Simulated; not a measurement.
Co, charge +1, triplet (a state made from the parent by changing its charge; the spin is typed, not shown lowest); SVWN5/pcseg-1.

Input for the program:
Input:
```yaml
crystal:
  periodic: [false, false, false]
  atoms:
    - {symbol: Co, position_ang: [0.00000000, 0.00000000, 0.00000000]}
basis:
  gaussian:
    orbitals: pcseg-1.json
hamiltonian:
  xc: {name: SVWN5}
total_charge: 1
magnetization: {spin_polarized: true, initial_magnetization: 2}
```
The basis file holds pcseg-1 in the JSON format of the Basis Set Exchange.

Q: Predict the main parts of the log of this run.

A: 
```
Functional definition: SVWN5
241 factors; integrals over basis functions are off by at most 2.7e-4 eV
mean field evaluation 1: about -37524.1625 eV, gradient 6.0e1 eV
mean field evaluation 2: about -37235.4626 eV, gradient 1.4e2 eV
mean field evaluation 4: about -37540.7937 eV, gradient 2.6e1 eV
mean field evaluation 8: about -37543.4940 eV, gradient 4.7e0 eV
mean field evaluation 16: about -37543.8109 eV, gradient 2.2e-1 eV
mean field evaluation 32: about -37524.1625 eV, gradient 6.0e1 eV
mean field evaluation 64: about -37543.5573 eV, gradient 1.1e-2 eV
mean field evaluation 96: about -37543.8111 eV, gradient 3.6e-6 eV
mean field evaluation 128: about -37538.8126 eV, gradient 2.7e1 eV
mean field evaluation 160: about -37541.6235 eV, gradient 3.3e0 eV
mean field evaluation 192: about -37542.4816 eV, gradient 5.6e0 eV
mean field -37543.81114514 eV, -1379.7096114747 hartree, gradient 4.2e-6 eV, S^2 2.001394; 7 other end points of the search recorded, 0 dependent functions left out
reference -37543.81115278 eV, -1379.7096117554 hartree; 14, 12 occupied and 17, 19 virtual orbitals, 241 factors
Total energy: -37543.81115278 eV, -1379.7096117554 hartree
```
